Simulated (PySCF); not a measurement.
Compound: Au(phosphinine)F, C5H5AuFP (singlet state).
Geometry (PBE0-D3(BJ)/def2-SVP, Å), atoms numbered from 1 in this order:
```xyz
13
C5H5AuFP angstrom
Au     1.4032    0.9948   -2.8807
P      0.5049    0.3315   -0.9939
C     -0.8338    1.0444   -0.1938
C     -1.3346    0.5401    1.0025
C     -0.8068   -0.5748    1.6572
C      0.2833   -1.3007    1.1726
C      0.9580   -0.9946   -0.0056
H     -1.2950    1.9223   -0.6534
H     -2.1912    1.0481    1.4540
H     -1.2695   -0.8952    2.5930
H      0.6294   -2.1618    1.7520
H      1.8048   -1.6070   -0.3257
F      2.1779    1.6009   -4.5560
```

Method used: PySCF, TDDFT CAM-B3LYP/def2-SVPD, vertical, gas phase, core orbitals frozen in the response, def2 core potentials past Kr. Spin–orbit coupling is left out.

Frontier orbitals with the atoms that hold most of them (Löwdin shares over 4%, at most four atoms; ? is withheld):

```csv
orbital,ε (eV),atoms
HOMO-3,-10.06,"C3 22%, C7 22%, C6 19%, C4 19%"
HOMO-2,-9.60,"F13 59%, Au1 36%"
HOMO-1,-9.32,?
HOMO,?,"Au1 23%, F13 17%, P2 14%, C5 14%"
LUMO,-1.46,?
LUMO+1,-0.82,"C6 20%, C4 20%, C3 17%, C7 17%"
LUMO+2,0.56,"Au1 56%, P2 17%, C7 5%, C3 5%"
```

(1) Give the leading atoms of the LUMO.

(2) Which atoms hold the HOMO-1, and with what shares?

(3) What is the HOMO energy, and the HOMO–LUMO gap?

Results:

(1) P2 (bonded to Au and 2 C) 27%; C5 (bonded to 2 C and H) 15%; C7 (bonded to C, P and H) 14%; C3 (bonded to C, P and H) 14%. By element: carbon 43% or more, phosphorus 27%.

(2) Au1 (bonded to F and P) 71%; F13 (bonded to Au) 19%; P2 (bonded to Au and 2 C) 7%.

(3) ε(HOMO) = -8.80 eV; the gap is 7.34 eV (0.2696 hartree).

Question: How does S1 compare with the orbital gap of 7.34 eV?

Answer: S1 is at 4.80 eV (f = 0.014), 2.54 eV below the gap, made of HOMO→LUMO+1 (58%), HOMO-3→LUMO (32%). Its leading pair isn't HOMO and LUMO; the energies of that pair differ by 7.98 eV. 

Question: Give energy, strength and leading configuration of S2, S3 and S4, and follow the Löwdin shares of the leading atoms from the occupied to the empty orbital.

Answer: 
- S2 (4.82 eV, f 0.290), HOMO→LUMO (90%): Au1 23% → at most 14%, F13 17% → at most 14%, P2 14% → 27%, C5 14% → 15%; the Löwdin share of gold is 23% in HOMO and at most 14% in LUMO
- S3 (4.87 eV, f 0.022), HOMO-1→LUMO (96%): Au1 71% → at most 14%, F13 19% → at most 14%, P2 7% → 27%, C5 at most 3% → 15%; the Löwdin share of gold is 71% in HOMO-1 and at most 14% in LUMO (metal-to-ligand charge transfer by this measure)
- S4 (5.27 eV, f 0.0000), HOMO-2→LUMO (90%): F13 59% → at most 14%, Au1 36% → at most 14%, P2 at most 4% → 27%, C5 at most 4% → 15%; the Löwdin share of gold is 36% in HOMO-2 and at most 14% in LUMO

Löwdin shares depend on the basis, the more so with diffuse functions.

Time and hardware: the TDDFT CAM-B3LYP/def2-SVPD run behind this (13 atoms in its input) needed 3.8 min of wall time on one thread of Arm Neoverse V2, with a peak memory of 1.4 GiB. The host was shared with other jobs, which can slow a run.
